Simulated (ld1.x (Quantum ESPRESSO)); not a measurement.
**Which change was made? (Po, TM semilocal)**

- Element: Po
- Generator: ld1.x (Quantum ESPRESSO) 7.5
- Type: norm-conserving Troullier–Martins (semilocal form)
- Functional: PBEsol
- Relativity: non-relativistic
- Frozen core: [Xe] 4f14
- Valence charge: 16
- Reference configuration: 5d10 6s2 6p3 (charge +1)
- Partial waves: 6s (bound): rc 1.75 bohr; 6p (bound): rc 2.45 bohr; 5d (bound): rc 1.10 bohr
- Local potential: the d channel
- Core correction: none

Cutoffs, loose and tight: the cutoffs (Ry, on a coarse ladder) from which the occupation-weighted sum of valence levels, in a spherical-Bessel basis at the reference potential, stays within 10 and 1 mRy of its value at 400 Ry. They do not see the model core or the augmentation charge, which bear on the density cutoff. Test errors are all-electron minus pseudo excitation energies from the reference, over the configurations 5d10 6s2 6p4; 5d10 6s2 6p2; 5d10 6s2 6p1; 5d10 6s0 6p6; 5d10 6s1 6p4; 5d10 6s2 6p4.3; 5d9 6s2 6p5; variants that change the core or the reference have their own tests.

The base gives: outcome: generated; cutoff, loose: 100 Ry; cutoff, tight: 160 Ry; bound ghosts: none; largest test error (meV): -235.

Q: After one change the result is: outcome: generated; cutoff, loose: 100 Ry; cutoff, tight: 160 Ry; bound ghosts: none; largest test error (meV): -166. Which change was it?
A. reference 5d10 6s2 6p4
B. wave 5d (bound): rc 1.10 bohr becomes 5d (bound): rc 1.68 bohr
C. core [Xe], valence charge 30; reference 4f14 5d10 6s1.75 6p4.25; waves now 6s (bound): rc 2.10 bohr; 6p (bound): rc 2.15 bohr; 5d (bound): rc 1.70 bohr; 4f (bound): rc 0.75 bohr; local potential the f channel; core correction Bessel-smoothed model core inside 0.45 bohr

A: A. The others give: wave 5d (bound): rc 1.10 bohr becomes 5d (bound): rc 1.68 bohr → outcome: generated; cutoff, loose: 60 Ry; cutoff, tight: 100 Ry; bound ghosts: none; largest test error (meV): -237 | core [Xe], valence charge 30; reference 4f14 5d10 6s1.75 6p4.25; waves now 6s (bound): rc 2.10 bohr; 6p (bound): rc 2.15 bohr; 5d (bound): rc 1.70 bohr; 4f (bound): rc 0.75 bohr; local potential the f channel; core correction Bessel-smoothed model core inside 0.45 bohr → outcome: generated; bound ghosts: not determined; largest test error (meV): +23. In the semilocal form every listed channel keeps its own potential, so the choice of the local channel does not act on these tests. It acts once the file is put into the separable form.

Timing: 4 timed runs behind this took 2.3 to 4.6 s of wall time each, on one thread (processor not recorded).
